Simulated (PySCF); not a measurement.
A side-by-side comparison of computed properties.

First species: C6H11NOSi2.
InChI=1S/C6H11NOSi2/c7-3-1-5-6(2-4-8)10-9-5/h8H,1-2,4,9-10H2

Second species: C5H9N3O.
SMILES with atom numbers: `[CH3:1][CH2:2][n:3]1[n:4][n:5][cH:6][c:7]1[O:8][CH3:9]` (hydrogens: H10, H11, H12 on C1; H13, H14 on C2; H15 on C6; H16, H17, H18 on C9)

Levels: PBE0/pcSseg-1 for dipole moment, HOMO energy, LUMO energy and HOMO–LUMO gap; GFN2-xTB for rotational constant A and rotational constant C. Geometries: GFN2-xTB. Each structure is a single optimised conformer of the isolated species, non-relativistic unless stated; the electronic structure was computed with PySCF and density fitting.

Dipoles, sizes and rotational constants follow the conformer. The torsions of the flexible species, by atom-mapped SMILES:
- `[N:1]#[C:2][CH2:3][C:4]1=[C:5]([CH2:6][CH2:7][OH:8])[SiH2:9][SiH2:10]1`: C2–C3–C4–C5 66°, C4–C5–C6–C7 149°, C5–C6–C7–O8 -177°, H–O8–C7–C6 -56°
- `[CH3:1][CH2:2][n:3]1[n:4][n:5][cH:6][c:7]1[O:8][CH3:9]`: C1–C2–N3–N4 90°, C6–C7–O8–C9 2°

| property | column X | column Y |
| --- | --- | --- |
| dipole moment | 2.88 D | 5.00 D |
| HOMO energy | -7.80 eV | -6.80 eV |
| LUMO energy | -0.90 eV | 0.42 eV |
| HOMO–LUMO gap | 6.90 eV | 7.22 eV |
| rotational constant A | 1.004 GHz | 2.204 GHz |
| rotational constant C | 0.475 GHz | 1.004 GHz |

Q: Which column belongs to which species?

A: Column X is the first species and column Y the second. The first has 21 atoms and 90 electrons, the second 18 and 68.

Q: How does each property change from the first species to the second?

A: dipole moment +2.12 D; HOMO energy +1.00 eV; LUMO energy +1.32 eV; HOMO–LUMO gap +0.32 eV; rotational constant A +1.200 GHz; rotational constant C +0.529 GHz.

On the first: The dipole matches unit charges of opposite sign 0.60 Å apart (1 e·Å = 4.8032 D).

On the second: The dipole matches unit charges of opposite sign 1.04 Å apart (1 e·Å = 4.8032 D).

Of two timed runs behind this (PBE0/pcSseg-1 NMR shielding; inputs of 18 to 21 atoms), the shorter took 31 s of wall time and the longer 1.7 min, on one thread of Arm Neoverse N1 (where recorded). Some hosts were shared with other jobs.
